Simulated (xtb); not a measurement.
Someone meant to run GFN2-xTB with ALPB(water) run with xtb on C2H2Cl (SMILES C=[C]Cl), doublet, geometry from GFN2-xTB.

The xtb input:
```
$ xtb mol.xyz --gfn 2 --chrg 0 --uhf 1 --alpb water --json

# file mol.xyz
6

C     0.10210539    0.67520826    0.00485216
C     1.34731481    1.04507097    0.01187153
C     1.34731481    1.04507097    0.01187153
Cl   -0.73486159   -0.75123729   -0.00767688
H     2.19266263    0.35806744    0.01041576
H     1.60346329    2.09129104    0.01974902
```

It wrote (shortened):

```
   ID    Z sym.   atoms
    1    6 C      1-3
    2   17 Cl     4
    3    1 H      5, 6

           -------------------------------------------------
          |                Calculation Setup                |
           -------------------------------------------------

########################################################################
[ERROR] Program stopped due to fatal error
-3- Some atoms in the start geometry are *very* close
-2- XTB REFUSES TO CONTINUE WITH THIS CALCULATION!
-1- Found *very* short distance of  0.000E+00 for C2-C3
########################################################################
```

Q: Why isn't this the intended calculation, and what should change?

A: The line of atom 2 was pasted twice. The program stops before any SCF cycle: `-1- Found *very* short distance of  0.000E+00 for C2-C3`. Mend: delete the second copy.
```diff
 # file mol.xyz
-6
+5
-C     1.34731481    1.04507097    0.01187153
```
The mended run converges to -9.72791 Eh.
